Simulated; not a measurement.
Reaction (ligand exchange at the Al–C bond): `F[SiH2][CH2][AlH2]` + `OC[SiH](F)F` → `F[SiH](F)C[O][AlH2]` + `C[SiH2]F`

Isolated molecules relaxed with PBE0-D4/def2-TZVP; ΔE leaves out vibrations. CCSD(T)/CBS is the MP2 limit (def2-TZVPP, def2-QZVPP) plus CCSD(T) − MP2 in def2-TZVPP, frozen cores. Functionals use def2-TZVPP. One conformer a species, not always the lowest.

| species | B2PLYP energy (Eh) |
| --- | --- |
| `F[SiH2][CH2][AlH2]` | -673.28433 |
| `OC[SiH](F)F` | -604.88664 |
| `F[SiH](F)C[O][AlH2]` | -847.84537 |
| `C[SiH2]F` | -430.37757 |

Q: Work out ΔE.

A: ΔE = (-847.84537) + (-430.37757) − (-673.28433) − (-604.88664) = -0.05197 Eh = -1.41 eV. CCSD(T)/CBS gives -1.33 eV.

Largest T1 diagnostic among the species: 0.013.

In def2-TZVPP, CCSD(T) changes the Hartree–Fock value by +0.13 eV (the triples alone add +0.02 eV) and MP2 changes it by +0.11 eV.

Wall times of runs on species here: PBE0-D4/def2-TZVP vibrational analysis (2 runs), 59 s to 2.9 min each. They ran on 2 threads of AMD EPYC 7R13 or Arm Neoverse V1. Shared hosts; development build.
